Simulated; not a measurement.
Values are calculated unless marked as measured or tabulated.
All-electron atom: Rf2+ in [Rn] 5f14 7s2. Code: a radial shooting solver on a logarithmic mesh with Libxc functionals. Model: non-relativistic Kohn-Sham, r2SCAN, spin-unpolarised, spherical densities, point nucleus; meta-GGA in the generalised Kohn-Sham scheme; relativity is left out, which matters for an element this heavy. Some entries of the table are withheld. Estimate them.

orbital,occ.,eigenvalue (eV),<r^2> (bohr^2)
1s,2,-129718.6,0.0002820
2s,2,-23113.80,0.004289
2p,6,-22448.46,0.003140
3s,2,-6086.690,0.02535
3p,6,(1),(2)
3d,10,-5130.001,(3)
4s,2,(4),0.1088
4p,6,-1492.828,0.1079
4d,10,-1190.377,0.1040
4f,14,-767.4180,0.09134
5s,2,-387.0316,0.4341
5p,6,-319.2314,0.4637
5d,10,-197.8686,0.5455
6s,2,-69.8461,2.150
5f,14,-50.5026,0.9114
6p,6,-50.1488,2.643
7s,2,-17.2969,12.47

Answer. 
(1) 3p eigenvalue (eV): -5752.987
(2) 3p <r^2> (bohr^2): 0.02299
(3) 3d <r^2> (bohr^2): 0.01721
(4) 4s eigenvalue (eV): -1654.347

Run time: the calculation behind this took 0.13 s of wall time on one thread (processor not recorded).
